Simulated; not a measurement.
Values are calculated unless marked as measured or tabulated.
Ce+, configuration [Xe] 4f1 5d1 5f1 (not the ground configuration). Level of theory: Dirac Kohn-Sham, PBE, spin-unpolarised, spherical densities, point nucleus; open shells fill j = l - 1/2 first (a radial shooting solver on a logarithmic mesh with Libxc functionals).

Normalised radial functions P(r) = r R(r) (large component), r in bohr:

r           4d5/2   4f7/2    5d5/2
0.001673   0.0000  0.0000   0.0000
0.002322   0.0000  0.0000   0.0000
0.003224   0.0001  0.0000   0.0000
0.004475   0.0003  0.0000   0.0001
0.006212   0.0007  0.0000   0.0002
0.008624   0.0018  0.0000   0.0005
0.01197    0.0046  0.0000   0.0013
0.01662    0.0111  0.0001   0.0031
0.02307    0.0261  0.0003   0.0074
0.03228    0.0599  0.0010   0.0169
0.04481    0.1265  0.0032   0.0357
0.06221    0.2460  0.0095   0.0692
0.08636    0.4263  0.0265   0.1196
0.1199     0.6283  0.0673   0.1750
0.1664     0.7245  0.1537   0.1981
0.231      0.5198  0.3087   0.1327
0.3207    -0.0814  0.5333  -0.0443
0.4452    -0.8465  0.7766  -0.2483
0.618     -1.2752  0.9360  -0.2981
0.8579    -1.0934  0.9227  -0.0808
1.191     -0.5882  0.7551   0.2991
1.653     -0.1944  0.5204   0.6087
2.295     -0.0354  0.2944   0.6732
3.186     -0.0030  0.1314   0.5083
4.423     -0.0001  0.0430   0.2648
6.14      0.0000  0.0092   0.0894
8.523     0.0000  0.0011   0.0172
11.83     0.0000  0.0001   0.0014
16.42     0.0000  0.0000   0.0000
22.8       0.0000  0.0000   0.0000

4d5/2: eigenvalue -118.15 eV, 1 radial node at r = 0.309 bohr, <r> = 0.748 bohr, 90 % of the charge inside 1.12 bohr. 4f7/2 (empty): eigenvalue -14.344 eV, 0 radial nodes, <r> = 1.09 bohr, 90 % of the charge inside 1.89 bohr. 5d5/2 (empty): eigenvalue -11.177 eV, 2 radial nodes at r = 0.299, 0.925 bohr, <r> = 2.59 bohr, 90 % of the charge inside 3.95 bohr.

Timing: the calculation behind this took 0.19 s of wall time on one thread (processor not recorded).
